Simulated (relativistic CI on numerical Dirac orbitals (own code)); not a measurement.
## Line list: Electric-dipole lines, Ra XIV

These numbers are calculated, not measured: Dirac-Coulomb-Breit CI, orbitals from a KLI potential per configuration, model QED, unscaled Slater integrals (own radial code, finite nucleus).

Configurations in the expansion (outside the closed core [Kr] 4d10 4f14): 5s2 5p6 5d7, 5s2 5p6 5d6 5f, 5s2 5p5 5d8, 5s2 5p6 5d6 6s, 5s2 5p6 5d6 6p, 5s2 5p6 5d6 5g, 5s 5p6 5d8, 5s2 5p6 5d5 6s 6p, 5s2 5p5 5d7 5f, 5s2 5p6 5d5 5f 6s, 5s2 5p6 5d6 6d, 5s2 5p6 5d6 7s, 5s2 5p5 5d7 5g, 5s2 5p5 5d7 6s, 5s2 5p6 5d6 7p, 5s 5p6 5d7 5f, 5s2 5p6 5d6 6f, 5s2 5p6 5d6 8s, 5s2 5p6 5d6 8p, 5s2 5p6 5d6 7f, 5s2 5p6 5d5 6s2, 5s2 5p6 5d4 5f 6s2, 5s2 5p6 5d4 6s2 6p, 5s2 5p6 5d4 5g 6s2, 5p6 5d9, 5p5 5d10. Double excitations out of closed p, d and f shells are left out; levels of such configurations are missing from the list, as are those of other unlisted configurations, and high levels can miss mixing partners. These lack a partner that the ground configuration has and come out too high: 5s2 5p5 5d7 5f, 5s2 5p5 5d7 5g, 5s2 5p5 5d7 6s.

```tsv
λ vac (nm)	Lower	Upper	A (s⁻¹)	gf	Branching (%)
12.246	5s2 5p6 5d7 4F_9/2 [1]	5s2 5p6 5d6 6p 6F°_9/2 [232]	1.15e+10	2.58e-01	39.5
12.480	5s2 5p6 5d7 2H_11/2 [9]	5s2 5p6 5d6 5f 4F°_9/2 [397]	2.89e+10	6.76e-01	81.2
12.618	5s2 5p6 5d7 2G_9/2 [5]	5s2 5p6 5d6 6p 2F°_7/2 [329]	4.49e+10	8.58e-01	51.7
12.628	5s2 5p6 5d7 4F_9/2 [1]	5s2 5p6 5d6 6p 4D°_7/2 [177]	5.95e+10	1.14e+00	75.6
12.658	5s2 5p6 5d7 2G_9/2 [5]	5s2 5p6 5d6 5f 4H°_7/2 [319]	2.16e+10	4.16e-01	66.6
12.665	5s2 5p6 5d7 2G_7/2 [10]	5s2 5p6 5d6 6p 2F°_5/2 [386]	4.43e+10	6.39e-01	43.5
12.698	5s2 5p6 5d7 2D_5/2 [3]	5s2 5p6 5d6 6p 2P°_3/2 [234]	3.65e+10	3.53e-01	69.3
12.732	5s2 5p6 5d7 4F_9/2 [1]	5s2 5p6 5d6 5f 6D°_7/2 [162]	1.40e+10	2.73e-01	76.2
12.743	5s2 5p6 5d7 4F_9/2 [1]	5s2 5p6 5d6 6p 4D°_7/2 [160]	3.21e+10	6.25e-01	54.5
12.751	5s2 5p6 5d7 4F_7/2 [4]	5s2 5p6 5d6 6p 2G°_9/2 [268]	1.63e+10	3.97e-01	54.3
12.772	5s2 5p6 5d7 2H_11/2 [9]	5s2 5p6 5d6 6p 2H°_11/2 [337]	6.07e+10	1.78e+00	89.1
12.784	5s2 5p6 5d7 2H_11/2 [9]	5s2 5p6 5d6 5f 4G°_11/2 [334]	3.38e+10	9.94e-01	84.5
12.784	5s2 5p6 5d7 4F_7/2 [4]	5s2 5p6 5d6 6p 4D°_5/2 [260]	5.19e+10	7.63e-01	68.3
12.786	5s2 5p6 5d7 2G_9/2 [5]	5s2 5p6 5d6 6p 2G°_9/2 [294]	7.18e+10	1.76e+00	77.1
12.844	5s2 5p6 5d7 4F_9/2 [1]	5s2 5p6 5d6 6p 4F°_9/2 [151]	5.60e+10	1.39e+00	77.6
12.889	5s2 5p6 5d7 2P_3/2 [2]	5s2 5p6 5d6 6p 2P°_1/2 [187]	8.56e+10	4.26e-01	80.9
12.928	5s2 5p6 5d7 2D_5/2 [3]	5s2 5p6 5d6 6p 2D°_5/2 [205]	5.53e+10	8.31e-01	73.7
12.933	5s2 5p6 5d7 4F_9/2 [1]	5s2 5p6 5d6 5f 6H°_11/2 [142]	1.98e+10	5.97e-01	99.4
12.964	5s2 5p6 5d7 2G_7/2 [10]	5s2 5p6 5d6 6p 2F°_7/2 [324]	3.89e+10	7.84e-01	62.0
12.999	5s2 5p6 5d7 4F_9/2 [1]	5s2 5p6 5d6 5f 4F°_9/2 [137]	1.81e+10	4.58e-01	90.6
13.359	5s2 5p6 5d7 4F_7/2 [4]	5s2 5p6 5d6 6p 4G°_9/2 [182]	2.94e+10	7.87e-01	52.2
13.445	5s2 5p6 5d7 4F_9/2 [1]	5s2 5p6 5d6 6p 4G°_11/2 [107]	3.89e+10	1.27e+00	89.3
13.458	5s2 5p6 5d7 2D_5/2 [3]	5s2 5p6 5d6 6p 2F°_7/2 [141]	2.41e+10	5.24e-01	77.2
13.464	5s2 5p6 5d7 2G_9/2 [5]	5s2 5p6 5d6 6p 2H°_11/2 [200]	2.14e+10	6.99e-01	38.2
13.494	5s2 5p6 5d7 4F_9/2 [1]	5s2 5p6 5d6 6p 4F°_9/2 [105]	3.08e+10	8.40e-01	86.3
13.692	5s2 5p6 5d7 2H_11/2 [9]	5s2 5p6 5d6 6p 2H°_11/2 [200]	3.08e+10	1.04e+00	54.8
37.112	5s2 5p6 5d6 6s 6D_9/2 [20]	5s2 5p6 5d6 5f 6G°_11/2 [156]	6.32e+09	1.57e+00	57.9
37.253	5s2 5p6 5d6 6s 4G_11/2 [31]	5s2 5p6 5d6 6p 4H°_13/2 [303]	4.70e+09	1.37e+00	20.5
37.494	5s2 5p6 5d6 6s 4H_13/2 [32]	5s2 5p6 5d6 5f 4K°_15/2 [304]	4.26e+09	1.43e+00	100.0
37.505	5s2 5p6 5d6 6s 4H_13/2 [32]	5s2 5p6 5d6 6p 4H°_13/2 [303]	4.58e+09	1.35e+00	19.9
37.510	5s2 5p6 5d6 6s 6D_9/2 [20]	5s2 5p6 5d6 6p 6F°_11/2 [152]	1.11e+10	2.82e+00	85.1
37.580	5s2 5p6 5d6 6s 6D_9/2 [26]	5s2 5p6 5d6 5f 4H°_11/2 [266]	6.32e+09	1.61e+00	56.3
37.604	5s2 5p6 5d6 6s 4P_5/2 [22]	5s2 5p6 5d6 6p 4D°_7/2 [184]	6.09e+09	1.03e+00	16.3
37.682	5s2 5p6 5d6 6s 6D_9/2 [20]	5s2 5p6 5d6 6p 4F°_9/2 [151]	8.07e+09	1.72e+00	11.2
37.894	5s2 5p6 5d6 6s 6D_9/2 [26]	5s2 5p6 5d6 5f 4H°_11/2 [257]	6.20e+09	1.60e+00	36.1
37.905	5s2 5p6 5d6 6s 6D_7/2 [25]	5s2 5p6 5d6 6p 6F°_9/2 [232]	1.46e+10	3.14e+00	50.2
37.912	5s2 5p6 5d6 6s 4G_11/2 [31]	5s2 5p6 5d6 6p 4G°_11/2 [289]	8.11e+09	2.10e+00	25.0
37.939	5s2 5p6 5d6 6s 4P_5/2 [22]	5s2 5p6 5d6 6p 4D°_7/2 [177]	5.89e+09	1.02e+00	7.5
38.175	5s2 5p6 5d6 6s 6D_9/2 [26]	5s2 5p6 5d6 6p 4F°_9/2 [254]	6.00e+09	1.31e+00	23.8
38.233	5s2 5p6 5d6 6s 6D_3/2 [27]	5s2 5p6 5d6 6p 4F°_5/2 [258]	1.16e+10	1.53e+00	32.2
38.263	5s2 5p6 5d6 6s 4G_11/2 [31]	5s2 5p6 5d6 6p 4H°_13/2 [283]	8.32e+09	2.56e+00	31.5
38.655	5s2 5p6 5d6 6s 4H_13/2 [32]	5s2 5p6 5d6 6p 4I°_15/2 [280]	1.25e+10	4.49e+00	99.9
38.968	5s2 5p6 5d6 6s 4D_7/2 [21]	5s2 5p6 5d6 6p 4D°_7/2 [160]	5.46e+09	9.95e-01	9.3
39.933	5s2 5p6 5d6 6s 4D_7/2 [21]	5s2 5p6 5d6 6p 4F°_9/2 [151]	6.87e+09	1.64e+00	9.5
40.106	5s2 5p6 5d6 6s 2H_11/2 [34]	5s2 5p6 5d6 6p 4H°_13/2 [283]	4.16e+09	1.41e+00	15.8
```

Terms are leading LS components. Brackets give the number of a level in order of energy, since labels repeat. The list gives strong lines, with weight on those to low levels, without lines whose two gauges differ by over a factor of 2.5, among the lowest 400 of 7823 levels, so that lines to higher ones, which can be the strongest, are missing. Levels whose partners in the same complex of configurations lie outside the list can be far off, and so can their lines. Rates are taken at the computed energies, electric ones in the length gauge.

At this charge energies of transitions that change n are usually good to better than 1 %, and those within a shell (Δn = 0) to a few per cent. Terms inside the open d or f shell come out 10 to 20 % too wide with unscaled integrals. Levels and lines within the n = 5 or 6 shells can be off by up to 10 % or somewhat more, and those that change n by about 2 %, since core polarisation is missing.

LS names give the leading component of a level, which can be under half, so a name can repeat, a term be missing and a line seem to break the LS rules.

Cost: the run behind this took 9.4 s on one thread of Arm Neoverse V1. The host was shared with other jobs, which can slow a run.
